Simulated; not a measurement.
C₉H₁₆, a cluster cut from hexagonal diamond, relaxed as a singlet with RKS PBE-D4/def2-SVP, starting from the GFN2-xTB geometry. Force threshold 0.03 eV/Å.

Start:

```xyz
25

C    -0.3819   -1.3695    0.4261
C     0.1065   -0.9776   -0.9674
C    -1.8545    0.6120   -0.5930
C    -0.7893    0.1230   -1.5728
C     1.5700   -0.5339   -0.8556
C    -0.3503   -0.1371    1.3278
C    -1.2546    0.9777    0.7634
C     1.1071    0.3168    1.4687
C     1.7378    0.6318    0.1151
H    -1.3856   -1.7939    0.3798
H     0.2779   -2.1362    0.8384
H     0.0739   -1.8622   -1.6134
H    -2.6090   -0.1655   -0.4603
H    -2.3623    1.4833   -1.0134
H    -1.2859   -0.2532   -2.4700
H    -0.1729    0.9686   -1.8827
H     2.1641   -1.3806   -0.5019
H     1.9515   -0.2534   -1.8407
H    -0.7104   -0.4211    2.3227
H    -2.0699    1.1865    1.4593
H    -0.6803    1.8997    0.6616
H     1.6753   -0.4839    1.9495
H     1.1624    1.1958    2.1153
H     1.2792    1.5280   -0.3052
H     2.8013    0.8449    0.2488
```

Task: Estimate the energy that the relaxation releases and the steps that it takes.

Result: 3.1 kcal/mol, in 3 steps; 6.5 s on 2 threads of AMD EPYC 7R13 on a shared host and a share (18 GiB) of an NVIDIA H100 80GB HBM3. No frequencies were taken in this run, so the end may be a saddle point.

Task: Does the start keep its bonding and symmetry?

Result: By distances, no bond broke or formed. The bond that changes most is C9–H24, from 1.09 to 1.11 Å (atoms count from 1). Point group Cs at the start, Cs at the end, both within 0.05 Å.

Task: Predict the relaxed structure.

Result: 
Cartesian coordinates in Å:
```
C -0.383 -1.383 0.430
C 0.114 -0.990 -0.975
C -1.868 0.624 -0.601
C -0.803 0.118 -1.586
C 1.585 -0.536 -0.867
C -0.348 -0.142 1.343
C -1.273 0.981 0.770
C 1.117 0.324 1.483
C 1.763 0.624 0.123
H -1.405 -1.812 0.383
H 0.268 -2.181 0.852
H 0.079 -1.885 -1.631
H -2.649 -0.156 -0.471
H -2.396 1.503 -1.028
H -1.302 -0.261 -2.502
H -0.180 0.976 -1.922
H 2.200 -1.403 -0.533
H 1.970 -0.249 -1.869
H -0.714 -0.427 2.351
H -2.096 1.198 1.482
H -0.699 1.930 0.683
H 1.695 -0.476 1.998
H 1.172 1.219 2.139
H 1.313 1.547 -0.305
H 2.841 0.857 0.252
```
Bond lengths: 10 × C–C 1.54 to 1.56 Å; 16 × C–H 1.11 Å.
